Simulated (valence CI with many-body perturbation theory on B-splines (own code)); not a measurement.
# Po II: electric-dipole lines

Calculated by relativistic CI+MBPT: five valence electrons over a frozen Dirac-Fock core [Xe] 4f14 5d10, a basis of 11 s, 11 p, 10 d, 8 f, 5 g, 2 h functions for each j, with the one-electron correlation potential Σ1 (screened to all orders), the two-electron term Σ2, the three-electron term Σ3, Breit, model QED; selected single and double excitations, second order for the rest, scaled by the run's own slope (own B-spline code, finite nucleus).

Mean errors against measured p-block spectra of neutral and singly charged atoms are about 60 cm⁻¹ for light ones, 150 cm⁻¹ for heavy ones and 200 to 350 for 6p and 7p shells, the worst levels three or four times that. Among the levels kept, up to 2300 cm⁻¹ of a level comes from second order outside the variational space, and about a tenth of that is noise between levels of different J, which matters for small intervals.

Lines 51 to 100 of 552 in falling wavelength, among levels below 119929 cm⁻¹, chosen from the strongest by gf and those to the six lowest levels. Wavelengths and rates use the calculated energies, so an error of 300 cm⁻¹ moves a line at 2036 nm by 6.1 % and its rate by three times that or more. Electric multipoles are in the length gauge, E1 and E2 with the static RPA response of the core. Weak lines are less certain than strong ones. Lines between different terms over intervals too small for the method are left out, as are lines whose strength nearly cancels. Where a level lies close to another of its J and parity, the split of strength between their lines is uncertain. The highest levels of a list are the least certain.

Levels are named by their leading jj configuration (3d3/2^4 stands for four electrons in 3d with j = 3/2), which in mixed levels can hold well under half, so a name can repeat and another be missing. Letters in brackets count levels of one name in rising energy.

```
λ vac (nm)                               Upper                               Lower   A (s⁻¹)  S (a.u.) with core polarisation  S without
      2036          (5f5/2 6s^2 6p1/2^2) J=5/2  (6s^2 6p1/2 6p3/2 6d5/2) J=5/2 [a]  9.28e+04                         2.32e+00   2.31e+00
      2028          (6s^2 6p1/2^2 9p3/2) J=3/2         (6s^2 6p3/2^2 7s) J=3/2 [a]  7.57e+04                         1.25e+00   1.25e+00
      2019          (6s^2 6p1/2^2 9p3/2) J=3/2             (6s^2 6p3/2^2 7s) J=5/2  1.24e+05                         2.02e+00   2.02e+00
      2018          (6s^2 6p1/2^2 7f7/2) J=7/2          (6s^2 6p1/2^2 8d5/2) J=5/2  1.39e+07                         4.50e+02   4.50e+02
      2016          (6s^2 6p1/2^2 7f7/2) J=7/2          (5g9/2 6s^2 6p1/2^2) J=9/2  6.78e+05                         2.19e+01   2.19e+01
      1981             (6s^2 6p3/2^2 7s) J=5/2          (6s^2 6p1/2^2 8p3/2) J=3/2  1.41e+05                         3.23e+00   3.24e+00
      1976  (6s^2 6p1/2 6p3/2 7p3/2) J=1/2 [b]  (6s^2 6p1/2 6p3/2 6d5/2) J=3/2 [b]  3.13e+06                         2.39e+01   2.39e+01
      1914          (6s^2 6p1/2^2 9d3/2) J=3/2          (6s^2 6p1/2^2 9p1/2) J=1/2  8.05e+06                         1.11e+02   1.11e+02
      1905          (6s^2 6p1/2^2 8p1/2) J=1/2         (6s^2 6p1/2^2 8s) J=1/2 [b]  3.79e+06                         2.59e+01   2.60e+01
      1889          (6s^2 6p1/2^2 7f5/2) J=5/2          (6s^2 6p1/2^2 8d3/2) J=3/2  1.14e+07                         2.28e+02   2.28e+02
      1865          (6s 6p1/2^2 6p3/2^2) J=5/2          (6s^2 6p1/2^2 7p3/2) J=3/2  1.59e+05                         3.05e+00   3.07e+00
      1839          (5f5/2 6s^2 6p1/2^2) J=5/2      (6s^2 6p1/2 6p3/2 6d3/2) J=7/2  4.10e+05                         7.55e+00   7.54e+00
      1830          (6s^2 6p1/2^2 8p1/2) J=1/2  (6s^2 6p1/2 6p3/2 6d3/2) J=3/2 [b]  3.67e+05                         2.22e+00   2.21e+00
      1829          (5f7/2 6s^2 6p1/2^2) J=7/2  (6s^2 6p1/2 6p3/2 6d5/2) J=5/2 [a]  3.28e+05                         7.94e+00   7.93e+00
      1820          (6s^2 6p1/2^2 6h9/2) J=9/2          (5g7/2 6s^2 6p1/2^2) J=7/2  2.58e+07                         7.68e+02   7.67e+02
      1819          (6s^2 6p1/2^2 7p1/2) J=1/2          (6s^2 6p1/2^2 6d3/2) J=3/2  3.66e+06                         2.17e+01   2.18e+01
      1810        (6s^2 6p1/2^2 6h11/2) J=11/2          (5g9/2 6s^2 6p1/2^2) J=9/2  2.68e+07                         9.42e+02   9.42e+02
      1810          (6s^2 6p1/2^2 6h9/2) J=9/2          (5g9/2 6s^2 6p1/2^2) J=9/2  5.98e+05                         1.75e+01   1.75e+01
      1803  (6s^2 6p1/2 6p3/2 7p1/2) J=3/2 [a]      (6s^2 6p1/2 6p3/2 6d3/2) J=1/2  1.75e+05                         2.02e+00   2.04e+00
      1795  (6s^2 6p1/2 6p3/2 7p3/2) J=5/2 [a]  (6s^2 6p1/2 6p3/2 6d5/2) J=5/2 [a]  9.01e+04                         1.54e+00   1.54e+00
      1781          (6s^2 6p1/2^2 8d3/2) J=3/2  (6s^2 6p1/2 6p3/2 7p3/2) J=3/2 [b]  2.20e+05                         2.45e+00   2.46e+00
      1774  (6s^2 6p1/2 6p3/2 7p3/2) J=3/2 [a]         (6s^2 6p1/2^2 8s) J=1/2 [b]  2.10e+05                         2.32e+00   2.33e+00
      1758  (6s^2 6p1/2 6p3/2 7p3/2) J=1/2 [b]      (6s^2 6p1/2 6p3/2 6d5/2) J=1/2  2.47e+06                         1.32e+01   1.33e+01
      1710  (6s^2 6p1/2 6p3/2 7p3/2) J=3/2 [a]  (6s^2 6p1/2 6p3/2 6d3/2) J=3/2 [b]  1.38e+05                         1.36e+00   1.36e+00
      1686         (6s^2 6p3/2^2 7s) J=3/2 [a]      (6s^2 6p1/2 6p3/2 7p1/2) J=5/2  4.09e+05                         3.87e+00   3.87e+00
      1685          (6s^2 6p1/2^2 6g9/2) J=9/2          (6s^2 6p1/2^2 6f7/2) J=7/2  1.25e+07                         2.96e+02   2.96e+02
      1680          (6s^2 6p1/2^2 6g7/2) J=7/2          (6s^2 6p1/2^2 6f7/2) J=7/2  4.50e+05                         8.43e+00   8.44e+00
      1670          (6s^2 6p3/2^2 6d3/2) J=3/2  (6s^2 6p1/2 6p3/2 7p3/2) J=1/2 [b]  2.74e+05                         2.52e+00   2.53e+00
      1670         (6s^2 6p1/2^2 10p1/2) J=1/2          (6s^2 6p1/2^2 8d3/2) J=3/2  5.04e+05                         2.32e+00   2.31e+00
      1664          (6s^2 6p1/2^2 8d5/2) J=5/2  (6s^2 6p1/2 6p3/2 7p3/2) J=3/2 [b]  5.08e+05                         6.93e+00   6.94e+00
      1642          (6s^2 6p1/2^2 6g7/2) J=7/2          (6s^2 6p1/2^2 6f5/2) J=5/2  1.18e+07                         2.07e+02   2.07e+02
      1640  (6s^2 6p1/2 6p3/2 7p3/2) J=5/2 [a]      (6s^2 6p1/2 6p3/2 6d3/2) J=7/2  1.74e+05                         2.28e+00   2.27e+00
      1640  (6s^2 6p1/2 6p3/2 7p3/2) J=3/2 [a]  (6s^2 6p1/2 6p3/2 6d5/2) J=5/2 [a]  1.92e+06                         1.67e+01   1.67e+01
      1638             (6s^2 6p1/2^2 9s) J=1/2          (6s^2 6p1/2^2 8p3/2) J=3/2  1.46e+07                         6.31e+01   6.31e+01
      1637         (6s^2 6p1/2^2 10p3/2) J=3/2          (6s^2 6p1/2^2 8d5/2) J=5/2  1.16e+05                         1.00e+00   1.00e+00
      1636  (6s^2 6p1/2 6p3/2 7p3/2) J=3/2 [b]          (6s^2 6p1/2^2 7d3/2) J=3/2  2.28e+05                         1.97e+00   1.97e+00
      1631  (6s^2 6p1/2 6p3/2 7p1/2) J=3/2 [a]  (6s^2 6p1/2 6p3/2 6d3/2) J=5/2 [a]  2.57e+06                         2.20e+01   2.21e+01
      1630      (6s^2 6p1/2 6p3/2 7p1/2) J=5/2  (6s^2 6p1/2 6p3/2 6d3/2) J=3/2 [b]  6.24e+05                         8.01e+00   8.06e+00
      1609         (6s^2 6p3/2^2 7s) J=3/2 [a]  (6s^2 6p1/2 6p3/2 7p3/2) J=3/2 [a]  2.27e+05                         1.87e+00   1.86e+00
      1599         (6s^2 6p3/2^2 7s) J=3/2 [b]  (6s^2 6p1/2 6p3/2 7p1/2) J=3/2 [b]  5.22e+05                         4.21e+00   4.24e+00
      1581          (6s^2 6p1/2^2 7f5/2) J=5/2         (6s^2 6p3/2^2 7s) J=3/2 [b]  1.70e+06                         1.99e+01   1.99e+01
      1531          (6s^2 6p1/2^2 8p1/2) J=1/2         (6s^2 6p1/2^2 8s) J=1/2 [a]  9.52e+06                         3.37e+01   3.39e+01
      1521          (5g9/2 6s^2 6p1/2^2) J=9/2      (6s^2 6p1/2 6p3/2 7p3/2) J=7/2  1.12e+06                         1.95e+01   1.95e+01
      1519          (6s^2 6p1/2^2 8d5/2) J=5/2      (6s^2 6p1/2 6p3/2 7p3/2) J=7/2  1.14e+05                         1.18e+00   1.18e+00
      1514         (6s^2 6p3/2^2 7s) J=3/2 [a]          (6s^2 6p1/2^2 8p1/2) J=1/2  1.76e+06                         1.21e+01   1.21e+01
      1475          (6s^2 6p1/2^2 8p3/2) J=3/2         (6s^2 6p1/2^2 8s) J=1/2 [b]  6.73e+06                         4.26e+01   4.28e+01
      1472      (6s^2 6p1/2 6p3/2 7p1/2) J=1/2  (6s^2 6p1/2 6p3/2 6d3/2) J=3/2 [a]  2.46e+06                         7.74e+00   7.76e+00
      1447      (6s^2 6p1/2 6p3/2 7p1/2) J=5/2      (6s^2 6p1/2 6p3/2 6d3/2) J=7/2  2.67e+06                         2.39e+01   2.41e+01
      1435         (6s^2 6p1/2 6p3/2 8s) J=1/2  (6s^2 6p1/2 6p3/2 7p3/2) J=1/2 [b]  6.84e+05                         2.00e+00   1.99e+00
      1421            (6s^2 6p1/2^2 11s) J=1/2          (6s^2 6p1/2^2 9p3/2) J=3/2  2.68e+06                         7.60e+00   7.59e+00
```

The run behind this needed 8.1 min (wall time) on one thread of Intel Xeon at 2.3 GHz. The host was shared, so the time is rough.
